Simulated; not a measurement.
Reaction (redistribution): `B[SiH2][GeH3]` + `[NH2][AlH][CH2][SiH3]` → `[BH2][AlH][CH2][SiH3]` + `N[SiH2][GeH3]`

Computed with an electronic-structure code on PBE0-D4/def2-TZVP structures; ΔE is electronic, products minus reactants. CCSD(T)/CBS is the MP2 limit (def2-TZVPP, def2-QZVPP) plus CCSD(T) − MP2 in def2-TZVPP, frozen cores. For Ge outer-core shells are correlated without core-valence functions, which leaves a few kJ/mol of doubt a bond. Scalar relativity is left out up to krypton. One conformer a species, not always the lowest.

```csv
species,CCSD(T)/CBS(def2) energy (Eh)
`B[SiH2][GeH3]`,-2394.14795
`[NH2][AlH][CH2][SiH3]`,-628.70725
`[BH2][AlH][CH2][SiH3]`,-598.70247
`N[SiH2][GeH3]`,-2424.12162
```

Q: Work out ΔE.

A: ΔE = (-598.70247) + (-2424.12162) − (-2394.14795) − (-628.70725) = 0.03111 Eh = +81.7 kJ/mol.

Largest T1 diagnostic among the species: 0.013.

In def2-TZVPP, CCSD(T) changes the Hartree–Fock value by +14.1 kJ/mol (the triples alone add +2.7 kJ/mol) and MP2 changes it by +16.7 kJ/mol. From PBE to PBE0 (25 % exact exchange), in def2-TZVPP and without D4, ΔE moves by −4.1 kJ/mol.

Wall-clock times of runs on species here (10 to 12 atoms): PBE0-D4/def2-TZVPP single point (4 runs), 3.6 to 4.3 s each; PBE0-D4/def2-TZVP vibrational analysis (4 runs), 2.4 to 3.5 min each. They ran on 2 to 4 threads of various AMD EPYC and Arm Neoverse processors. The hosts were shared, and the program was a development build.
